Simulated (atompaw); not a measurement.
**Plane-wave convergence, PAW (atompaw) potential for zinc (Zn)**

- Element: Zn (Z = 30)
- Generator: atompaw 4.2.0.5
- Type: PAW
- Functional: PBE
- Relativity: scalar-relativistic
- Frozen core: [Ne] 3s2
- Valence charge: 18
- Reference configuration: 3p6 3d9 4s0 4p0 (charge +3)
- Partial waves: 4s (bound, empty): rc 1.85 bohr; 4s channel at -0.9 Ry: rc 1.85 bohr; 3p (bound): rc 0.80 bohr; 4p (bound, empty): rc 1.40 bohr; 3d (bound): rc 1.20 bohr; 3d channel at -3.4 Ry: rc 1.20 bohr
- Local potential: troulliermartins scheme with l = 3 at 0 Ry, radius 1.80 bohr
- Core correction: smooth core density matched at 1.10 bohr
- Augmentation charge: besselshape compensation charge, radius 1.35 bohr; PAW radius 1.85 bohr; waves and projectors: custom rrkj vanderbiltortho

The pseudo-atom Hamiltonian at the reference potential is diagonalised in spherical Bessel functions j_l(qr) that vanish at 20 bohr, with q² up to the cutoff. All-electron valence levels (Ry): 4s -2.6135, 3p -9.1921, 4p -1.9581, 3d -3.7277.

Question: How do the lowest levels (Ry) of each channel move with the cutoff, and are there ghosts?

Answer:

```
cutoff (Ry)     s #1     p #1     p #2     d #1     f #1  Σ f·Δε (mRy)
          8  -2.6083  -1.9243  -0.8417  -1.3342  -0.6122       65146.9
         15  -2.6132  -1.9548  -0.8509  -1.4128  -0.6145       64255.7
         21  -2.6134  -1.9597  -0.8533  -1.5308  -0.6149       63165.1
         35  -2.6135  -6.0815  -1.9577  -2.9841  -0.6153       25354.9
         45  -2.6135  -8.0476  -1.9579  -3.5556  -0.6153        8414.1
         60  -2.6135  -8.8224  -1.9581  -3.7127  -0.6153        2351.7
         90  -2.6135  -9.1560  -1.9581  -3.7263  -0.6153         227.7
        110  -2.6135  -9.1868  -1.9581  -3.7272  -0.6153          35.0
        160  -2.6135  -9.1910  -1.9581  -3.7276  -0.6153           6.2
        200  -2.6135  -9.1915  -1.9581  -3.7277  -0.6153           2.7
        300  -2.6135  -9.1918  -1.9581  -3.7277  -0.6153           0.5
        400  -2.6135  -9.1919  -1.9581  -3.7277  -0.6153           0.0
```

Result: no extra level below or beside the all-electron valence levels (s, p, d, f tested); 10 mRy is reached at 140 Ry and 1 mRy at 230 Ry.

The atompaw run behind this took 1.6 s (wall time) on one thread (processor not recorded).
